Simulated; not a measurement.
Energy profile

The step: CH₅BBrN ([CH3][B]([NH2])[Br]) → CH₄BN ([CH3][B][NH]) + HBr; bonds formed: Br2–H4; bonds broken: B1–Br2, N3–H4 (atoms numbered as in the saddle structure below).

```
9
angstrom
B -0.3461 0.2111 0.1108
Br 0.5601 -2.6307 -0.5478
N -1.3685 -0.5763 0.2037
H -0.8326 -1.6309 -0.0842
C 0.8570 1.1162 -0.0045
H -2.3441 -0.5045 0.4274
H 1.2803 1.0403 -1.0084
H 1.6187 0.8180 0.7190
H 0.5752 2.1569 0.1841
```

Electronic energies by CCSD(T) at an estimated basis limit (MP2 extrapolated from triple and quadruple zeta, plus CCSD(T) − MP2 in triple zeta), on PBE0-D4/def2-TZVP structures; CH5BBrN, singlet; no counterpoise correction. Basis: def2-TZVPP and def2-QZVPP; cores frozen in the correlated methods. Filled d shells of the heavier atoms are correlated. The def2 sets are not built for correlating such inner shells, so the correlated values are less sure here. Extrapolation: Hartree–Fock as exp(−7.88 √X), correlation as X^−2.97.

Q: Give the profile in kcal/mol, counted from the start structure. (An estimate is asked for; the value comes from the calculation.)

A: Computed:
```tsv
point	kcal/mol
start structure	0.00
saddle	60.53
end structure	48.68
separated: CH4BN (linked as [CH3][B][NH]; B1, N3, C5, H6, H7, H8, H9; singlet) + HBr (Br2, H4; singlet)	52.55
```

The T1 diagnostic stays at or below 0.014. The end structure is not quite a true minimum (one mode of 30i cm⁻¹).

For scale, one of the runs: CCSD(T)/def2-TZVPP, 211 basis functions, launched by `dft run in.yaml --threads 4 --pin off --events-out ev --progress --plain --max-ram 9574MiB`. Time: 92 s of wall clock on 4 CPU threads of an Arm Neoverse V1; the host was shared. Peak host memory: 3.1 GiB.
